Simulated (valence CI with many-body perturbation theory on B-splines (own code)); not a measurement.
# Lv110+ in brief

Method: valence CI with perturbative core correlation (CI+MBPT): four valence electrons over a frozen Dirac-Fock core [He], a basis of 9 s, 9 p, 8 d, 6 f, 3 g, 1 h functions for each j, with the one-electron correlation potential Σ1 (screened to all orders), the two-electron term Σ2, the three-electron term Σ3, Breit, model QED; selected single and double excitations, second order for the rest, scaled by the run's own slope (own B-spline code, finite nucleus).

The last digits are not significant, and no measured levels were compared; by estimate large intervals hold to a few tenths of a per cent, small ones and those within an open d or f shell to about a per cent. The start configuration was taken from a lighter ion of the sequence.

Levels are named by their leading jj configuration (3d3/2^4 stands for four electrons in 3d with j = 3/2), which in mixed levels can hold well under half, so a name can repeat and another be missing.

Rates and lifetimes use the calculated energies. Strong lines usually hold to 10 to 20 %, long lifetimes can be off by a factor of two.

Problem. What is the ground level?

Solution. (2s^2 2p1/2^2) J=0, composition 67 % 2s2.2p2 3P + 33 % 2s2.2p2 1S.

Problem. Where does the other parity begin?

Solution. At (2s 2p1/2^2 2p3/2) J=2, 14251 eV.

Problem. What is the ionisation energy?

Solution. 58244 eV.

Problem. How well does LS coupling describe the low levels?

Solution. Among the lowest 20 levels the leading LS term, summed over configurations, holds 66 % on average. For single configurations the figures are 66 % in LS and 100 % in jj coupling. Terms mix most in the J = 1 level at 14429 eV, where the leading one holds 33 %.

Problem. Name the longest-lived excited levels whose lifetime is computed, and their main decay.

Solution. (2s 2p1/2^2 2p3/2) J=2 at 14251 eV lives 5.07 ps, mostly by M2 to (2s^2 2p1/2^2) J=0; (2s^2 2p1/2 2p3/2) J=2 at 13768 eV lives 1.81 ps, mostly by E2 to (2s^2 2p1/2^2) J=0.

Problem. Among levels below 40453 eV, which E1 lines absorb most strongly from the ground level?

Solution. to (2s^2 2p1/2 3d3/2) J=1 at 0.03224 nm, f = 0.694; to (2s 2p1/2^2 2p3/2) J=1 at 0.08593 nm, f = 0.653; to (2s 2p1/2^2 3p1/2) J=1 at 0.03575 nm, f = 0.278.

Problem. What are the static dipole polarisabilities of the lowest levels?

Solution. (2s^2 2p1/2^2) J=0 3.27e-06 bohr³, of which the core gives 1.75e-08.

Cost: the run behind this needed 16 s on one thread of Arm Neoverse V1. The host was shared with other jobs.
